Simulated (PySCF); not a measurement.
## SMILES O=Cc1ccc2ccccc2c1, C11H8O

Geometry:
```json
{"atom": "O1", "x (Å)": "3.468", "y (Å)": "2.407", "z (Å)": "0.298"}
{"atom": "C2", "x (Å)": "3.330", "y (Å)": "1.261", "z (Å)": "-0.064"}
{"atom": "C3", "x (Å)": "2.036", "y (Å)": "0.535", "z (Å)": "-0.119"}
{"atom": "C4", "x (Å)": "1.993", "y (Å)": "-0.814", "z (Å)": "-0.567"}
{"atom": "C5", "x (Å)": "0.797", "y (Å)": "-1.493", "z (Å)": "-0.623"}
{"atom": "C6", "x (Å)": "-0.419", "y (Å)": "-0.860", "z (Å)": "-0.234"}
{"atom": "C7", "x (Å)": "-1.673", "y (Å)": "-1.531", "z (Å)": "-0.279"}
{"atom": "C8", "x (Å)": "-2.831", "y (Å)": "-0.888", "z (Å)": "0.105"}
{"atom": "C9", "x (Å)": "-2.793", "y (Å)": "0.459", "z (Å)": "0.554"}
{"atom": "C10", "x (Å)": "-1.595", "y (Å)": "1.138", "z (Å)": "0.610"}
{"atom": "C11", "x (Å)": "-0.380", "y (Å)": "0.504", "z (Å)": "0.221"}
{"atom": "C12", "x (Å)": "0.867", "y (Å)": "1.175", "z (Å)": "0.266"}
{"atom": "H13", "x (Å)": "4.215", "y (Å)": "0.654", "z (Å)": "-0.394"}
{"atom": "H14", "x (Å)": "2.923", "y (Å)": "-1.306", "z (Å)": "-0.868"}
{"atom": "H15", "x (Å)": "0.764", "y (Å)": "-2.530", "z (Å)": "-0.967"}
{"atom": "H16", "x (Å)": "-1.705", "y (Å)": "-2.568", "z (Å)": "-0.624"}
{"atom": "H17", "x (Å)": "-3.788", "y (Å)": "-1.415", "z (Å)": "0.065"}
{"atom": "H18", "x (Å)": "-3.720", "y (Å)": "0.954", "z (Å)": "0.854"}
{"atom": "H19", "x (Å)": "-1.560", "y (Å)": "2.174", "z (Å)": "0.955"}
{"atom": "H20", "x (Å)": "0.926", "y (Å)": "2.212", "z (Å)": "0.606"}
```

Level of theory: UKS B3LYP/def2-SVP four-point reorganisation energy, gas phase (PySCF). Geometry: B3LYP/def2-SVP.

(1) What is the inner reorganisation energy for hole transfer, with the ionisation energy?

(2) What is the inner reorganisation energy for electron transfer, with the electron affinity?

Answers

(1) λ = 0.109 (surface of the oxidised species) + 0.112 (surface of the starting species) = 0.221 eV. The ionisation energy is 8.21 eV vertical and 8.10 eV adiabatic without zero-point energy; at the relaxed geometry of the oxidised species the two energies differ by 7.99 eV. Largest bond changes: C4–C5 1.377 → 1.407 Å, C9–C10 1.378 → 1.407 Å, C7–C8 1.379 → 1.408 Å, C12–C3 1.387 → 1.415 Å, C3–C4 1.423 → 1.396 Å. ⟨S²⟩ of the relaxed oxidised species 0.763.

(2) λ = 0.155 (surface of the reduced species) + 0.156 (surface of the starting species) = 0.311 eV. The electron affinity is 0.42 eV vertical and 0.57 eV adiabatic without zero-point energy; at the relaxed geometry of the reduced species the two energies differ by 0.73 eV. Largest bond changes: C2–C3 1.485 → 1.439 Å, C12–C3 1.387 → 1.428 Å, O1–C2 1.210 → 1.241 Å, C7–C8 1.379 → 1.405 Å, C5–C6 1.425 → 1.443 Å. ⟨S²⟩ of the relaxed reduced species 0.764.

The highest occupied orbital of the reduced species is unbound in this basis, so its energies are rough.

Cost: the PySCF run behind this (20 atoms in its input) took 5 s on 4 threads of Intel Xeon 6975P-C, with a peak memory of 1.2 GiB. The host was shared with other jobs, which can slow a run.
